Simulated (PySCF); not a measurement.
Problem. What does the GFN2-xTB structure of `CCC[C@@H]1C[C@H]1[O-]` look like in three dimensions? (Charge -1.)

Solution. 
Z-matrix in Å and degrees, rows numbered from 1:
```
C 
C   1  1.5251
C   2  1.5289  1  112.62
C   3  1.5101  2  111.42  1  -176.57
C   4  1.5172  3  119.04  2   158.96
C   4  1.5428  3  122.19  2    87.22
O   6  1.2842  4  125.08  5   113.61
H   1  1.0889  2  110.36  3    60.22
H   1  1.0900  2  110.56  3   -59.39
H   1  1.0900  2  111.05  3  -179.62
H   2  1.0911  1  109.92  3  -120.67
H   2  1.0933  1  109.41  3   121.52
H   3  1.0947  2  108.96  1   -56.46
H   3  1.1029  2  109.04  1    60.30
H   4  1.0872  3  113.59  2   -60.88
H   5  1.0832  4  116.79  6  -109.77
H   5  1.0865  4  117.16  6   110.74
H   6  1.1332  4  108.98  5  -100.83
```

Of the pairs four or more bonds apart, H13···H18 is among the closest relative to their van der Waals radii: 2.42 Å, 101 % of the sum of Bondi's values. The 3-membered ring C4–C5–C6 has internal angles of 58.9° to 60.6°. The C–C distances run from 1.510 Å (C3–C4, drawn single) to 1.545 Å (C5–C6, drawn single), a spread of 0.035 Å.

Structure optimised with GFN2-xTB, isolated species.

Point group: C1 (no symmetry element, even within 0.4 Å). GFN2-xTB frequencies: not computed here. Torsions: C1–C2–C3–C4 -177°, C2–C3–C4–C5 159°.

One conformer stands for the species.

Run time: the PBE0/pcSseg-1 NMR shielding run behind this (18 atoms in its input) took 26 s of wall time on one thread of AMD EPYC 7B13, with a peak memory of 0.8 GiB. The host was shared with other jobs.
